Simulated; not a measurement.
Results of a calculation; reference values are marked as such.
The palladium ion Pd6+, configuration [Ar] 3d10 4p6 4d6 (not the ground configuration).

Code: a radial shooting solver on a logarithmic mesh with Libxc functionals. Model: scalar-relativistic Kohn-Sham, LDA (Slater exchange, Perdew-Wang correlation), spin-polarised, spherical densities, finite nucleus; open shells are filled with parallel spins first (spin-orbit coupling, left out, can overturn this in heavy ions); Fermi nuclear charge, rms radius 4.5318 fm.

Energy parts (hartree):
| part | energy |
|---|---|
| total | -5024.94530 |
| kinetic | 5210.75753 |
| electron-nucleus | -11994.17586 |
| Hartree | 1893.84524 |
| exchange-correlation | -135.37221 |

Orbitals (lengths in bohr, moments of r in powers of bohr; r(max) is where P^2 peaks):
orbital  occ.  eigenvalue (hartree)   r(max)     <r^2>      <r^4>
1s up       1             -890.9878  0.02068  0.001374  4.899e-06
1s down     1             -890.9870  0.02068  0.001374  4.899e-06
2s up       1             -133.5425   0.1169   0.02260  0.0008777
2s down     1             -133.5058   0.1169   0.02260  0.0008775
2p up       3             -120.2270  0.09341   0.01778  0.0006279
2p down     3             -120.1979  0.09340   0.01778  0.0006276
3s up       1             -27.28684   0.3420    0.1649    0.04172
3s down     1             -27.26047   0.3421    0.1647    0.04158
3p up       3             -22.90964   0.3350    0.1666    0.04470
3p down     3             -22.88098   0.3350    0.1664    0.04450
3d up       5             -15.93996   0.2815    0.1520    0.04338
3d down     5             -15.90232   0.2817    0.1517    0.04307
4p up       3              -5.52169   0.8864     1.086      1.766
4p down     3              -5.37784   0.8845     1.088      1.782
4d up       5              -3.54569   0.9929     1.498      3.587
4d down     1              -3.40723   0.9929     1.524      3.750

The highest occupied level is 4d down at -92.715 eV. Summed over all electrons, <r^2> = 18.54 bohr^2, which gives a Langevin (diamagnetic) susceptibility term of -14.7 x 10^-6 cm^3/mol.

Timing: the calculation behind this took 0.14 s of wall time on one thread of Arm Neoverse V2. The host was shared, so the time is rough.
